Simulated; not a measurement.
Species: neutral protactinium. Configuration: [Rn] 5f1 6d2 7s2 (not the ground configuration). All-electron calculation, scalar-relativistic Kohn-Sham, PBE, spin-unpolarised, spherical densities, finite nucleus; Fermi nuclear charge, rms radius 5.6995 fm. Program: a radial shooting solver on a logarithmic mesh with Libxc functionals.

Normalised radial functions P(r) = r R(r), r in bohr:

| r | 5d | 6p | 7s |
|---|---|---|---|
| 0.003176 | 0.0005 | 0.0129 | 0.0399 |
| 0.005132 | 0.0018 | 0.0269 | 0.0439 |
| 0.008294 | 0.0063 | 0.0533 | 0.0378 |
| 0.0134 | 0.0210 | 0.0967 | 0.0129 |
| 0.02166 | 0.0646 | 0.1474 | -0.0312 |
| 0.03501 | 0.1726 | 0.1547 | -0.0656 |
| 0.05657 | 0.3607 | 0.0290 | -0.0266 |
| 0.0907 | 0.4731 | -0.1879 | 0.0757 |
| 0.1466 | 0.1152 | -0.1291 | 0.0445 |
| 0.2369 | -0.5961 | 0.2762 | -0.1242 |
| 0.3828 | -0.3183 | 0.0508 | 0.0351 |
| 0.6186 | 0.9394 | -0.4730 | 0.1589 |
| 0.9998 | 1.0892 | 0.2242 | -0.2240 |
| 1.616 | 0.3472 | 0.8823 | -0.1102 |
| 2.59 | 0.0316 | 0.4833 | 0.4572 |
| 4.186 | 0.0005 | 0.0799 | 0.5306 |
| 6.765 | 0.0000 | 0.0030 | 0.1995 |
| 10.93 | 0.0000 | 0.0000 | 0.0231 |

5d: eigenvalue -97.242 eV, 2 radial nodes at r = 0.158, 0.435 bohr, <r> = 0.903 bohr, 90 % of the charge inside 1.31 bohr. 6p: eigenvalue -24.392 eV, 4 radial nodes at r = 0.0604, 0.172, 0.396, 0.904 bohr, <r> = 1.83 bohr, 90 % of the charge inside 2.63 bohr. 7s: eigenvalue -4.499 eV, 6 radial nodes at r = 0.0157, 0.0643, 0.165, 0.363, 0.773, 1.77 bohr, <r> = 3.99 bohr, 90 % of the charge inside 5.82 bohr.

The run behind this needed 0.17 s on one thread (processor not recorded).
